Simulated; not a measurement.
Consider the redistribution: `[SiH3][O][Mg][Cl]` + `[NH2][AlH][CH2][SiH3]` → `[NH2][Mg][O][SiH3]` + `[SiH3][CH2][AlH][Cl]`.

Program: an electronic-structure code. Geometries: PBE0-D4/def2-TZVP. ΔE: electronic, gas phase. CCSD(T)/CBS adds triple-zeta CCSD(T) − MP2 to the extrapolated MP2 energy (def2 sets, frozen cores). DFT in def2-TZVPP. B3LYP here is the variant with VWN-RPA as its local correlation; programs differ in this. For Mg outer-core shells are correlated without core-valence functions, which leaves a few kJ/mol of doubt a bond. Each species was taken in one conformer, which may not be the lowest.

(1) Is it downhill or uphill in electronic energy at CCSD(T)/CBS, and by how much? (Best estimate.)

(2) What do these levels give: B3LYP-D4, BHLYP-D4, ωB97X-V, B2PLYP, PBE-QIDH, r2SCANh, r2SCAN0, BHLYP, MP2/def2-SVP, CCSD(T)/def2-SVP, MP2/def2-TZVPP, HF/CBS(def2)? (An estimate is asked.)

Largest T1 diagnostic among the species: 0.011.

Results:

(1) The program gave: Uphill: ΔE = +0.71 eV.

(2) The program gave: B3LYP-D4 0.73, BHLYP-D4 0.77, ωB97X-V 0.73, B2PLYP 0.72, PBE-QIDH 0.73, r2SCANh 0.75, r2SCAN0 0.76, BHLYP 0.77, MP2/def2-SVP 0.76, CCSD(T)/def2-SVP 0.78, MP2/def2-TZVPP 0.68, HF/CBS(def2) 0.85 eV.

Leaving LDA and LC-ωPBE aside and taking each functional with its dispersion term where it has one, the values, not all of them listed here, spread over 0.08 eV, from PBE-D4 to BHLYP-D4. In def2-TZVPP, CCSD(T) changes the Hartree–Fock value by −0.12 eV (the triples alone add −0.01 eV) and MP2 changes it by −0.14 eV.

Wall times of runs on species here (7 to 12 atoms): PBE-D4/def2-TZVPP single point (4 runs), 3.1 to 7 s each; CCSD(T)/def2-SVP single point (4 runs), 4.8 to 6 s each; wB97X-V/def2-TZVPP single point (4 runs), 7.6 to 20 s each; PBE0-D4/def2-TZVP vibrational analysis (4 runs), 2.3 to 5.2 min each. They ran on 2 to 4 threads of Intel Xeon Platinum 8259CL or virtual AMD Turin (where recorded). Some hosts were shared with other jobs. The program was a development build.
